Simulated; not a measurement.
Ionisation of the uranium ion U3+, [Rn] 5f3, to [Rn] 5f2 as the strength of local exchange is varied. Method: Dirac Kohn-Sham, Slater X-alpha exchange (alpha = 2/3 is LDA exchange), no correlation, spin-unpolarised, spherical densities, finite nucleus; open shells fill j = l - 1/2 first; Fermi nuclear charge, rms radius 5.8571 fm; computed with a radial shooting solver on a logarithmic mesh with Libxc functionals.

| alpha | E(U3+) (hartree) | exchange (hartree) | IE (eV) | -e of the level emptied (eV) | <r> of it (bohr) |
|---|---|---|---|---|---|
| 0.667 | -28040.0784 | -454.1347 | 31.382 | 24.497 (5f5/2) | 1.414 |
| 0.674 | -28044.8448 | -458.9791 | 31.546 | 24.647 (5f5/2) | 1.411 |
| 0.782 | -28118.4873 | -533.9275 | 34.141 | 27.031 (5f5/2) | 1.369 |
| 0.905 | -28202.5938 | -619.7546 | 37.228 | 29.891 (5f5/2) | 1.326 |
| 0.974 | -28249.8852 | -668.1201 | 39.019 | 31.562 (5f5/2) | 1.305 |
| x | -27963.9262 | -376.8439 | 28.820 | 22.170 (5f5/2) | 1.464 |

Which alpha was used in the last row?

Answer. alpha = 0.555. NIST Atomic Spectra Database: 37 +/- 1 eV (measured). The Delta-SCF value meets it near alpha = 0.88. Spin polarisation and multiplet splitting are left out, so open shells lie too high by an amount that depends on their filling.

Beside tabulated values, note that spin-unpolarised runs miss the spin-polarisation part of the exchange energy of open shells.

Timing: 12 timed runs behind this took 0.16 to 0.17 s of wall time each (median 0.17 s), on one thread (processor not recorded).
